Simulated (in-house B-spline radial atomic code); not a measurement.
Ionisation energies along the 67-electron series, configuration 1s2 2s2 2p6 3s2 3p6 3d10 4s2 4p6 4d10 4f14 5s2 5p1/2(2) 5p3/2(3), as differences of self-consistent energies. Dirac energy differences include first-order Breit, QED and recoil terms. NIST's values go from ground level to ground level; the uncertainty of those that are theory runs from under 0.1 % in few-electron ions to several per cent in heavy many-electron ones. Computed with a B-spline radial code for spherical atoms: Dirac-Hartree-Fock, jj configuration that fills j = l - 1/2 first, finite nuclei.

A number in brackets counts the electrons of a j subshell.

| ion | configuration after | ionisation energy (eV) | IE/(q+1)² (eV) | -ε less Coulomb ΔSCF (eV) | Breit and QED recoil part (eV) | tabulated value (eV) | tabulated kind | computed minus tabulated (eV) |
| --- | --- | --- | --- | --- | --- | --- | --- | --- |
| At18+ | [Kr] 4d10 4f14 5s2 5p1/2(2) 5p3/2(2) | 465.0 | 1.2881 | 0.54877 | -0.4128 | 481 | tabulated theory | -16.0 |
| Rn19+ | [Kr] 4d10 4f14 5s2 5p1/2(2) 5p3/2(2) | 502.0 | 1.2551 | 0.54692 | -0.45085 | 520 | tabulated theory | -18.0 |
| Fr20+ | [Kr] 4d10 4f14 5s2 5p1/2(2) 5p3/2(2) | ? | ? | ? | ? | ? | tabulated theory | ? |
| Ra21+ | [Kr] 4d10 4f14 5s2 5p1/2(2) 5p3/2(2) | 579.7 | 1.1978 | 0.54461 | -0.53304 | 600 | tabulated theory | -20.3 |
| Ac22+ | [Kr] 4d10 4f14 5s2 5p1/2(2) 5p3/2(2) | ? | ? | ? | ? | ? | tabulated theory | ? |
| Th23+ | [Kr] 4d10 4f14 5s2 5p1/2(2) 5p3/2(2) | 662.2 | 1.1497 | 0.54372 | -0.62366 | 680 | tabulated theory | -17.8 |

Q: Fill in the row of Fr20+.

A: ionisation energy (eV): 540.3; IE/(q+1)² (eV): 1.2251; -ε less Coulomb ΔSCF (eV): 0.54556; Breit and QED recoil part (eV): -0.49092; tabulated value (eV): 560; computed minus tabulated (eV): -19.7.

Q: Fill in the row of Ac22+.

A: ionisation energy (eV): 620.4; IE/(q+1)² (eV): 1.1727; -ε less Coulomb ΔSCF (eV): 0.544; Breit and QED recoil part (eV): -0.57727; tabulated value (eV): 640; computed minus tabulated (eV): -19.6.

Cost: 12 timed runs behind this took 0.68 to 1.2 s of wall time each (median 0.95 s), on one thread (processor not recorded).
